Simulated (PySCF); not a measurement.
```xyz
14

C      3.0752     0.0719    -0.2067
C      1.8732     0.0540     0.3966
C      0.6044     0.0087    -0.3048
C     -0.6044    -0.0088     0.3050
C     -1.8731    -0.0547    -0.3964
C     -3.0752    -0.0721     0.2066
H      3.1626     0.0511    -1.2977
H      4.0054     0.1058     0.3651
H      1.8216     0.0754     1.4920
H      0.6462    -0.0121    -1.4009
H     -0.6463     0.0124     1.4012
H     -1.8213    -0.0754    -1.4918
H     -3.1630    -0.0510     1.2975
H     -4.0053    -0.1053    -0.3656
```

Charge 0, multiplicity 1.

Task: Give the Mulliken and meta-Löwdin atomic charges from PBE-D3(BJ)/def2-SVP // B3LYP-D3(BJ)/def2-SVP run with PySCF.

Result: 
```tsv
atom	Mulliken (e)	meta-Löwdin (e)
C1	-0.04	-0.23
C2	-0.01	-0.09
C3	0.00	-0.10
C4	0.00	-0.10
C5	-0.01	-0.09
C6	-0.04	-0.23
H7	0.03	0.10
H8	0.03	0.11
H9	0.00	0.10
H10	-0.01	0.10
H11	-0.01	0.10
H12	0.00	0.10
H13	0.03	0.10
H14	0.03	0.11
```
